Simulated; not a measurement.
Results of a calculation; reference values are marked as such.
The lanthanum ion La+, configuration [Kr] 4d10 5p6 5d2 6d2 (not the ground configuration). Level of theory: Dirac Kohn-Sham, PBE, spin-unpolarised, spherical densities, finite nucleus; open shells are shared between the two j in proportion to 2j + 1; Fermi nuclear charge, rms radius 4.855 fm (a radial shooting solver on a logarithmic mesh with Libxc functionals).

Normalised radial functions P(r) = r R(r) (large component), r in bohr:

```
   r/bohr * 4d5/2, o 5p3/2 (the largest magnitude, 1.21, reaches the edge; | marks zero, & curves that meet)
 0.001032                             &
 0.001421                             &
 0.001941                             &
 0.002673                             &
 0.003681                             &
 0.005029                             &
 0.006925                             &
 0.009537                             *o
  0.01303                             *o
  0.01794                             * o
  0.02471                             |* o
  0.03376                             |*  o
  0.04649                             |  * o
  0.06402                             |    &
  0.08746                             |  o     *
   0.1204                            o|             *
   0.1659                       o     |               *
   0.2266                      o      |            *
   0.3121                            o|*
   0.4297             *               |      o
   0.5871  *                          |         o
   0.8085   *                         |o
    1.113             *  o            |
    1.533         o             *     |
    2.095             o              *|
    2.885                      o      *
    3.973                           o *
    5.427                             &
    7.474                             &
    10.29                             &
    14.06                             &
    19.36                             &
```

4d5/2: eigenvalue -123.39 eV, 1 radial node at r = 0.317 bohr, <r> = 0.768 bohr, 90 % of the charge inside 1.15 bohr. 5p3/2: eigenvalue -38.289 eV, 3 radial nodes at r = 0.111, 0.329, 0.835 bohr, <r> = 1.74 bohr, 90 % of the charge inside 2.50 bohr.

The run behind this took 0.2 s of wall time on one thread (processor not recorded).
